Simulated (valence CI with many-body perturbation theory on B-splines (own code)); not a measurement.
## Pa⁸⁵⁺: E2, E3, M1, M2 decay

Method: valence CI with perturbative core correlation (CI+MBPT): four valence electrons over a frozen Dirac-Fock core [He], radial functions for each j: 11 s, 11 p, 10 d, 8 f, 5 g, 2 h, with the one-electron correlation potential Σ1 (screened to all orders), the two-electron term Σ2, the three-electron term Σ3, Breit, model QED; selected single and double excitations, second order for the rest, scaled by the run's own slope (own B-spline code, finite nucleus).

The last digits are not significant, and no measured levels were compared; by estimate large intervals hold to a few tenths of a per cent, small ones and those within an open d or f shell to about a per cent. Among the levels kept, up to 960 cm⁻¹ of a level comes from second order outside the variational space, and about a tenth of that is noise between levels of different J, which matters for small intervals.

Lines 1 to 50 of 90 in falling wavelength, among levels below 25038 eV, chosen from the decays that carry over 1 % of a level's rate. Wavelengths and rates use the calculated energies. Electric multipoles are in the length gauge, E1 and E2 with the static RPA response of the core. Weak lines are less certain than strong ones. Lines between different terms over intervals too small for the method are left out, as are lines whose strength nearly cancels.

Levels are named by their leading jj configuration (3d3/2^4 stands for four electrons in 3d with j = 3/2), which in mixed levels can hold well under half, so a name can repeat and another be missing. Letters in brackets count levels of one name in rising energy.

| λ vac (Å) | Upper | Lower | Type | A (s⁻¹) | Branch % |
| --- | --- | --- | --- | --- | --- |
| 3.310 | (2s 2p1/2 2p3/2^2) J=2 [a] | (2s 2p1/2^2 2p3/2) J=2 | M1 | 3.53e+11 | 1.3 |
| 3.281 | (2s^2 2p1/2 2p3/2) J=1 | (2s^2 2p1/2^2) J=0 | M1 | 3.12e+11 | 100.0 |
| 3.266 | (2s^2 2p1/2 2p3/2) J=2 | (2s^2 2p1/2^2) J=0 | E2 | 4.15e+09 | 100.0 |
| 3.240 | (2s^2 2p3/2^2) J=2 | (2s^2 2p1/2 2p3/2) J=2 | M1 | 2.41e+11 | 21.9 |
| 3.226 | (2s^2 2p3/2^2) J=2 | (2s^2 2p1/2 2p3/2) J=1 | M1 | 2.39e+11 | 21.7 |
| 3.224 | (2s^2 2p3/2 3d5/2) J=4 | (2s^2 2p1/2 3d5/2) J=3 | M1 | 2.25e+11 | 5.4 |
| 3.186 | (2s^2 2p3/2 3p1/2) J=2 | (2s^2 2p1/2 3p1/2) J=1 | M1 | 2.44e+11 | 1.1 |
| 3.169 | (2s^2 2p3/2^2) J=0 | (2s^2 2p1/2 2p3/2) J=2 | E2 | 1.20e+10 | 1.0 |
| 3.155 | (2s^2 2p3/2^2) J=0 | (2s^2 2p1/2 2p3/2) J=1 | M1 | 5.04e+11 | 43.4 |
| 2.943 | (2s 2p1/2^2 2p3/2) J=2 | (2s^2 2p1/2^2) J=0 | M2 | 7.78e+08 | 1.3 |
| 0.9220 | (2s 2p1/2^2 3p1/2) J=0 | (2s 2p1/2^2 2p3/2) J=1 | M1 | 5.31e+11 | 3.6 |
| 0.9156 | (2s^2 2p3/2 3p1/2) J=2 | (2s^2 2p3/2^2) J=0 | E2 | 1.93e+12 | 9.0 |
| 0.9141 | (2s^2 2p1/2 3p1/2) J=1 | (2s^2 2p1/2 2p3/2) J=2 | E2 | 5.01e+12 | 43.7 |
| 0.9141 | (2s^2 2p1/2 3p1/2) J=1 | (2s^2 2p1/2 2p3/2) J=2 | M1 | 4.51e+11 | 3.9 |
| 0.9140 | (2s 2p1/2^2 3p1/2) J=0 | (2s 2p1/2^2 2p3/2) J=2 | E2 | 9.99e+12 | 67.4 |
| 0.9130 | (2s^2 2p1/2 3p1/2) J=1 | (2s^2 2p1/2 2p3/2) J=1 | E2 | 5.02e+12 | 43.7 |
| 0.9098 | (2s^2 2p3/2 3p1/2) J=1 | (2s^2 2p3/2^2) J=2 | E2 | 5.05e+12 | 21.6 |
| 0.9098 | (2s^2 2p3/2 3p1/2) J=1 | (2s^2 2p3/2^2) J=2 | M1 | 4.48e+11 | 1.9 |
| 0.9098 | (2s^2 2p3/2 3p1/2) J=2 | (2s^2 2p3/2^2) J=2 | E2 | 7.02e+12 | 32.6 |
| 0.9098 | (2s^2 2p3/2 3p1/2) J=2 | (2s^2 2p3/2^2) J=2 | M1 | 2.70e+11 | 1.3 |
| 0.9093 | (2s^2 2p1/2 3p1/2) J=0 | (2s^2 2p1/2 2p3/2) J=2 | E2 | 9.97e+12 | 51.3 |
| 0.9082 | (2s^2 2p1/2 3p1/2) J=0 | (2s^2 2p1/2 2p3/2) J=1 | M1 | 5.23e+11 | 2.7 |
| 0.8525 | (2s 2p1/2 2p3/2 3p3/2) J=4 | (2s 2p1/2 2p3/2^2) J=2 [b] | E2 | 4.04e+11 | 2.0 |
| 0.8449 | (2s 2p1/2 2p3/2 3p3/2) J=4 | (2s 2p1/2 2p3/2^2) J=3 | E2 | 3.15e+12 | 15.8 |
| 0.8444 | (2s^2 2p3/2 3p3/2) J=2 | (2s^2 2p3/2^2) J=0 | E2 | 2.10e+12 | 5.9 |
| 0.8444 | (2s 2p1/2 2p3/2 3p3/2) J=0 [b] | (2s 2p1/2 2p3/2^2) J=2 [b] | E2 | 5.92e+12 | 3.9 |
| 0.8444 | (2s 2p1/2 2p3/2 3p3/2) J=3 [a] | (2s 2p1/2 2p3/2^2) J=2 [a] | E2 | 3.35e+12 | 4.1 |
| 0.8439 | (2p1/2^2 2p3/2 3p3/2) J=0 | (2p1/2^2 2p3/2^2) J=2 | E2 | 1.00e+13 | 1.2 |
| 0.8435 | (2s 2p1/2 2p3/2 3p3/2) J=1 [d] | (2s 2p1/2 2p3/2^2) J=2 [b] | E2 | 3.27e+12 | 1.1 |
| 0.8432 | (2s 2p1/2 2p3/2 3p3/2) J=1 [d] | (2s 2p1/2 2p3/2^2) J=1 [a] | E2 | 3.01e+12 | 1.1 |
| 0.8428 | (2s^2 2p1/2 3p3/2) J=2 | (2s^2 2p1/2 2p3/2) J=2 | E2 | 3.62e+12 | 14.7 |
| 0.8427 | (2s^2 2p1/2 3p3/2) J=1 | (2s^2 2p1/2 2p3/2) J=2 | E2 | 2.61e+12 | 13.3 |
| 0.8422 | (2s 2p1/2 2p3/2 3p3/2) J=4 | (2s 2p1/2 2p3/2^2) J=2 [a] | E2 | 2.02e+11 | 1.0 |
| 0.8422 | (2s^2 2p3/2 3d5/2) J=4 | (2s 2p1/2 2p3/2^2) J=3 | E2 | 2.47e+11 | 5.9 |
| 0.8419 | (2s^2 2p3/2 3p3/2) J=3 | (2s^2 2p3/2^2) J=2 | E2 | 4.16e+12 | 12.1 |
| 0.8419 | (2s^2 2p1/2 3p3/2) J=2 | (2s^2 2p1/2 2p3/2) J=1 | E2 | 1.57e+12 | 6.4 |
| 0.8418 | (2s^2 2p3/2 3p3/2) J=1 | (2s^2 2p3/2^2) J=2 | E2 | 4.16e+12 | 11.6 |
| 0.8418 | (2s^2 2p1/2 3p3/2) J=1 | (2s^2 2p1/2 2p3/2) J=1 | E2 | 2.62e+12 | 13.4 |
| 0.8374 | (2s^2 2p3/2 3p3/2) J=0 | (2s^2 2p3/2^2) J=2 | E2 | 1.06e+13 | 23.8 |
| 0.8241 | (2s 2p1/2 2p3/2 3d5/2) J=5 | (2s 2p1/2 2p3/2^2) J=3 | M2 | 4.38e+11 | 52.5 |
| 0.8241 | (2s 2p1/2 2p3/2 3d5/2) J=5 | (2s 2p1/2 2p3/2^2) J=3 | E3 | 2.57e+10 | 3.1 |
| 0.8208 | (2s^2 2p3/2 3d5/2) J=4 | (2s^2 2p3/2^2) J=2 | M2 | 4.08e+11 | 9.7 |
| 0.6728 | (2s 2p1/2 2p3/2 3p3/2) J=3 [a] | (2s 2p1/2^2 2p3/2) J=2 | E2 | 1.50e+12 | 1.8 |
| 0.6714 | (2s 2p1/2 2p3/2 3p3/2) J=4 | (2s 2p1/2^2 2p3/2) J=2 | E2 | 4.32e+12 | 21.7 |
| 0.6701 | (2s 2p1/2 2p3/2 3p3/2) J=1 [d] | (2s 2p1/2^2 2p3/2) J=1 | E2 | 3.69e+12 | 1.3 |
| 0.6699 | (2s^2 2p1/2 3p3/2) J=2 | (2s^2 2p1/2^2) J=0 | E2 | 5.32e+12 | 21.6 |
| 0.6699 | (2s^2 2p1/2 3p3/2) J=1 | (2s^2 2p1/2^2) J=0 | M1 | 3.34e+11 | 1.7 |
| 0.6697 | (2s^2 2p3/2 3d5/2) J=4 | (2s 2p1/2^2 2p3/2) J=2 | E2 | 1.49e+12 | 35.4 |
| 0.6682 | (2s^2 2p3/2 3p3/2) J=3 | (2s^2 2p1/2 2p3/2) J=2 | E2 | 2.71e+12 | 7.9 |
| 0.6682 | (2s^2 2p3/2 3p3/2) J=1 | (2s^2 2p1/2 2p3/2) J=2 | E2 | 5.86e+12 | 16.3 |

Run time: the calculation behind this took 95 s on one thread of Arm Neoverse V1. The host was shared with other jobs, which can slow a run.
